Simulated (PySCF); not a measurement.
Compound: C₆H₁₁F₃.
InChI=1S/C6H11F3/c1-6(2,4-7)3-5(8)9/h5H,3-4H2,1-2H3

Level of theory: TDDFT CAM-B3LYP/def2-SVPD, vertical, gas phase, core orbitals frozen in the response in PySCF 2.14.0, density-fitted response routines. Geometry: PBE0-D3(BJ)/def2-SVP, one conformer, isolated molecule. Torsions of this conformer, `[CH3:1][C:2]([CH3:3])([CH2:4][F:5])[CH2:6][CH:7]([F:8])[F:9]`: C1–C2–C4–F5 -177°, C1–C2–C6–C7 -179°, C2–C6–C7–F8 -67°.

Each state is given a Gaussian of 0.4 eV full width at half maximum, with ε(max) = 2.175×10⁸ f / Δν̃ (Δν̃ the width in cm⁻¹). The width is an assumption, not a result. The curve ends short of the highest state used, and states not computed would add to its high-energy end.

```csv
E (eV),ε (L mol⁻¹ cm⁻¹)
8.33,3
8.36,6
8.39,10
8.41,14
8.44,24
8.46,34
8.49,56
8.52,88
8.54,118
8.57,177
8.60,259
8.62,330
8.65,463
8.67,572
8.70,773
8.73,1021
8.75,1217
8.78,1560
8.80,1824
8.83,2278
8.86,2807
8.88,3204
8.91,3868
8.93,4358
8.96,5158
8.99,6027
9.01,6635
9.04,7570
9.06,8193
9.09,9094
9.12,9916
9.14,10396
9.17,10984
9.20,11383
9.22,11532
9.25,11574
9.27,11481
9.30,11175
9.33,10691
9.35,10288
9.38,9590
9.40,9083
9.43,8286
9.46,7482
```

(1) Locate the maxima and give the states behind the curve.

(2) Coming from long wavelengths, where does ε first pass 100 L mol⁻¹ cm⁻¹?

## Answers

(1) 134 nm (9.24 eV), ε about 12000, made up of S2 (39%), S3 (31%) and S4 (24%) (ε in L mol⁻¹ cm⁻¹; maxima over ε = 5, shares over 10%). The states used: S1 8.93 eV (f 0.025); S2 9.17 eV (f 0.073); S3 9.22 eV (f 0.054); S4 9.37 eV (f 0.055); S5 9.51 eV (f 0.013); S6 9.61 eV (f 0.016); S7 9.79 eV (f 0.0013); S8 9.91 eV (f 0.0045); S9 9.95 eV (f 0.051); S10 10.06 eV (f 0.037).

(2) At about 145 nm (8.53 eV), 0.41 eV below S1.

All these states lie below the vertical ionisation energy of 11.41 eV (ΔSCF).

Without π bonds the low states are Rydberg-like; a valence basis with one diffuse set may place them up to an eV too high.

The TDDFT CAM-B3LYP/def2-SVPD run behind this (20 atoms in its input) took 19 min (wall time) on one thread of Arm Neoverse N1, with a peak memory of 1.3 GiB. The host was shared with other jobs.
